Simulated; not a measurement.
A set of 12 reactions (redistribution), with CCSD(T)/CBS values in kJ/mol:

```csv
reaction,ΔE
`O[SiH](I)CF` + `[CH3][Ti]([Cl])([Cl])[Cl]` → `C[SiH](I)CF` + `[OH][Ti]([Cl])([Cl])[Cl]`,-52.5
`[SiH3][SiH2][SeH]` + `O[AsH2]` → `O[SiH]([SiH3])[SeH]` + `[AsH3]`,-127.7
`NB1O[SiH2]1` + `OC(O)(F)O[SiH3]` → `NB1O[SiH]1F` + `OC(O)O[SiH3]`,-165.3
`BB(F)BF` + `BCCN` → `BCB(B)F` + `NCBF`,-109.1
`[CH3][Al]([OH])[O][SiH3]` + `[CH3][SnH2][CH2]Cl` → `[SiH3][SnH2][CH2]Cl` + `C[O][Al]([CH3])[OH]`,173.5
`[I][Al]1[CH2][CH2]1` + `[F][SnH]([F])[I]` → `[CH2]1[CH2][AlH]1` + `[F][Sn]([F])([I])[I]`,45.4
`[NH2][Ga]([SH])[Cl]` + `C[N](C)[Ge][OH]` → `C[N](C)[Ga]([NH2])[SH]` + `[OH][Ge][Cl]`,23.8
`F[SiH2][TeH]` + `BO[Si](O)(O)O` → `O[Si](O)(O)O[SiH2]F` + `B[TeH]`,-20.1
`[SiH3][GeH3]` + `C=C[NH][GaH2]` → `C=C[NH][GeH3]` + `[SiH3][GaH2]`,67.6
`CB(C)[SiH2]N` + `CS[SiH](F)S` → `N[SiH2][SiH](F)S` + `CSB(C)C`,-55.2
`F[SiH2][TeH]` + `[Li][OH]` → `O[SiH](F)[TeH]` + `[LiH]`,39.8
`[CH3][Ta](=[S])([Cl])[Cl]` + `[O]=[Mo]([F])([F])([Cl])[Cl]` → `[CH3][Ta]([F])(=[S])[Cl]` + `[O]=[Mo]([F])([Cl])([Cl])[Cl]`,-3.0
```

Calculated with an electronic-structure code (gas phase, PBE0-D4/def2-TZVP geometries, no zero-point term in ΔE). CBS: MP2 limit from def2 TZ/QZ plus the TZ coupled-cluster correction, frozen cores. DFT in def2-TZVPP. B3LYP here is the variant with VWN-RPA as its local correlation; programs differ in this. Elements past krypton have def2 core potentials. For As, Ga, Ge, I, Li, Mo, Se, Sn, Ta, Te, Ti outer-core shells are correlated without core-valence functions, which leaves a few kJ/mol of doubt a bond. Scalar relativity is left out up to krypton. Each species was taken in one conformer, which may not be the lowest.

Give the mean, mean absolute and largest difference (level minus CCSD(T)/CBS, kJ/mol) for: PBE0-D4, B3LYP-D4, ωB97X-V, B2PLYP, PBE, PBE0, B3LYP, MP2/def2-TZVPP, SCS-MP2/def2-TZVPP, CCSD(T)/def2-TZVPP, MP2/def2-QZVPP, SCS-MP2/def2-QZVPP, HF/CBS(def2), MP2/CBS(def2). (Estimate.)

Computed: 
```json
{"level": "PBE0-D4", "mean": "-1.3", "mean absolute": "6.6", "largest": "-21.8"}
{"level": "B3LYP-D4", "mean": "-1.4", "mean absolute": "4.2", "largest": "-11.7"}
{"level": "ωB97X-V", "mean": "0.4", "mean absolute": "6.1", "largest": "13.7"}
{"level": "B2PLYP", "mean": "0.1", "mean absolute": "2.7", "largest": "-10.2"}
{"level": "PBE", "mean": "-1.0", "mean absolute": "8.7", "largest": "-29.7"}
{"level": "PBE0", "mean": "-0.3", "mean absolute": "6.7", "largest": "-21.0"}
{"level": "B3LYP", "mean": "0.5", "mean absolute": "4.2", "largest": "-10.4"}
{"level": "MP2/def2-TZVPP", "mean": "0.1", "mean absolute": "3.8", "largest": "9.6"}
{"level": "SCS-MP2/def2-TZVPP", "mean": "1.6", "mean absolute": "3.0", "largest": "8.7"}
{"level": "CCSD(T)/def2-TZVPP", "mean": "0.3", "mean absolute": "4.4", "largest": "11.6"}
{"level": "MP2/def2-QZVPP", "mean": "-0.1", "mean absolute": "3.5", "largest": "10.9"}
{"level": "SCS-MP2/def2-QZVPP", "mean": "1.3", "mean absolute": "3.0", "largest": "9.7"}
{"level": "HF/CBS(def2)", "mean": "2.6", "mean absolute": "8.4", "largest": "-20.3"}
{"level": "MP2/CBS(def2)", "mean": "-0.2", "mean absolute": "4.1", "largest": "10.6"}
```

The largest T1 diagnostic in the set is 0.024, for `[OH][Ti]([Cl])([Cl])[Cl]` (customary mark 0.02).

CCSD(T)/CBS is a level of theory with its own doubt, and the functionals carry their triple-zeta basis error, so these figures describe this set and don't rank the functionals.

Wall-clock times of runs on species here (2 to 15 atoms): PBE0-D4/def2-TZVPP single point (47 runs), 0.2 to 20 s each on 2 to 4 threads, plus one NVIDIA H100 GPU for 2 of the runs; B3LYP-D4/def2-TZVPP single point (47 runs), 0.3 to 14 s each on 2 to 4 threads, plus one NVIDIA H100 GPU for 2 of the runs; CCSD(T)/def2-QZVPP single point (6 runs), 0.46 s to 7.5 min each on 2 threads, plus one NVIDIA H100 GPU for 2 of the runs; MP2/def2-QZVPP single point (41 runs), 2.8 to 43 s each on 2 to 4 threads, plus one NVIDIA H100 GPU for 3 of the runs; CCSD(T)/def2-TZVPP single point (47 runs), 0.26 s to 9.5 min each on 2 to 4 threads, plus one NVIDIA H100 GPU for 4 of the runs; PBE0-D4/def2-TZVP vibrational analysis (37 runs), 1.3 s to 5.2 min each on 2 to 4 threads. They ran on various AMD EPYC, Arm Neoverse and Intel Xeon processors (where recorded). Some hosts and some GPUs were shared, so the times are rough. The program was a development build.
